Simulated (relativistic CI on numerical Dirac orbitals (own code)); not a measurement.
Level scheme of Db LXXXI

Method of calculation: Dirac-Coulomb-Breit CI, KLI orbitals optimised for each configuration, QED by a radiative potential, unscaled Slater integrals (own radial code, finite nucleus).

CI space (outside the closed core [Ne]): 3s2 3p6 3d7, 3s2 3p5 3d8, 3s2 3p4 3d9, 3s 3p6 3d8, 3p6 3d9, 3s 3p5 3d9, 3s2 3p6 3d6 4s, 3s2 3p6 3d6 4p, 3s2 3p4 3d8 4s, 3s2 3p6 3d6 4d, 3s2 3p5 3d7 4s, 3s2 3p6 3d6 4f, 3s2 3p4 3d8 4p, 3s2 3p6 3d5 4s2, 3s2 3p5 3d7 4p, 3s2 3p6 3d6 5s. Levels of other configurations are missing.

The lowest level is 3s2 3p6 3d7 4F_9/2, with 51 % of that term; Hund's rules for 3s2 3p6 3d7 give 4F with J = 9/2, in agreement.

| No. | Configuration | Term | J | E (Ry) | % | Next component (%) | Landé g |
| --- | --- | --- | --- | --- | --- | --- | --- |
| 1 | 3s2 3p6 3d7 | 4F | 9/2 | 0.0000 | 51 | 41 2G | 1.184 |
| 2 | 3s2 3p6 3d7 | 2P | 3/2 | 1.6204 | 49 | 30 2D | 1.183 |
| 3 | 3s2 3p6 3d7 | 2D | 5/2 | 2.5923 | 53 | 21 4P | 1.184 |
| 4 | 3s2 3p6 3d7 | 4F | 7/2 | 26.2175 | 80 | 19 2G | 1.145 |
| 5 | 3s2 3p6 3d7 | 4F | 9/2 | 26.7998 | 42 | 38 2H | 1.102 |
| 6 | 3s2 3p6 3d7 | 4P | 3/2 | 27.4710 | 38 | 33 2D | 1.037 |
| 7 | 3s2 3p6 3d7 | 2H | 11/2 | 27.6884 | 100 |  | 1.065 |
| 8 | 3s2 3p6 3d7 | 4P | 5/2 | 27.7527 | 52 | 27 2D | 1.344 |
| 9 | 3s2 3p6 3d7 | 2P | 1/2 | 27.8021 | 52 | 48 4P | 1.601 |
| 10 | 3s2 3p6 3d7 | 2F | 7/2 | 28.7726 | 65 | 32 2G | 1.038 |
| 11 | 3s2 3p6 3d7 | 2F | 5/2 | 29.1911 | 56 | 32 2D | 1.022 |
| 12 | 3s2 3p6 3d7 | 2D | 3/2 | 31.5056 | 89 | 8 2P | 0.806 |
| 13 | 3s2 3p6 3d7 | 4F | 5/2 | 53.1684 | 71 | 25 2D | 1.059 |
| 14 | 3s2 3p6 3d7 | 4P | 3/2 | 53.7570 | 37 | 36 4F | 1.118 |
| 15 | 3s2 3p6 3d7 | 2H | 9/2 | 54.0158 | 55 | 38 2G | 0.990 |
| 16 | 3s2 3p6 3d7 | 2G | 7/2 | 54.3196 | 49 | 34 2F | 1.009 |
| 17 | 3s2 3p6 3d7 | 4P | 1/2 | 54.3679 | 52 | 48 2P | 1.689 |
| 18 | 3s2 3p6 3d7 | 2D | 5/2 | 57.4292 | 62 | 24 2F | 1.150 |
| 19 | 3p5 3d8(3F) | 4G° | 11/2 | 66.7812 | 85 | 15 2H° | 1.219 |
| 20 | 3p5 3d8(1D) | 2D° | 5/2 | 68.2077 | 55 | 18 2F° | 1.188 |
| 21 | 3p5 3d8(1D) | 2F° | 7/2 | 68.3701 | 52 | 40 4D° | 1.215 |
| 22 | 3p5 3d8(3F) | 4F° | 9/2 | 68.9270 | 56 | 38 2G° | 1.199 |
| 23 | 3p5 3d8(1D) | 2P° | 1/2 | 70.4867 | 57 | 27 2S° | 1.104 |
| 24 | 3p5 3d8(3F) | 2F° | 7/2 | 72.0566 | 45 | 39 4D° | 1.208 |
| 25 | 3p5 3d8(1S) | 2P° | 3/2 | 72.2886 | 61 | 13 4D° | 1.253 |
| 26 | 3p5 3d8(3F) | 2D° | 5/2 | 72.3951 | 58 | 17 2F° | 1.153 |
| 27 | 3p5 3d8(1S) | 2P° | 3/2 | 73.5272 | 46 | 28 2D° | 1.252 |
| 28 | 3s2 3p6 3d7 | 2D | 3/2 | 80.9099 | 48 | 31 4F | 0.789 |
| 29 | 3p5 3d8(3F) | 4G° | 9/2 | 93.8111 | 63 | 23 2G° | 1.143 |
| 30 | 3p5 3d8(3F) | 4F° | 7/2 | 94.4705 | 33 | 29 4D° | 1.201 |

Energies count from the lowest computed level; ° marks odd parity. Percentages are summed over parent terms; the parents shown are those of the largest component, closed shells are left out there.

The mean weight of the leading LS term, summed over parents, in these 30 levels is 57 %, and that of the leading jj configuration (from the same eigenvectors) 100 %, so jj coupling describes them better and the LS labels are nominal.

At this charge energies of transitions that change n are usually good to better than 1 %, and those within a shell (Δn = 0) to a few per cent.

LS names give the leading component of a level, which can be under half, so a name can repeat, a term be missing and a line seem to break the LS rules.

Run time: the calculation behind this took 1.1 s on one thread (processor not recorded).
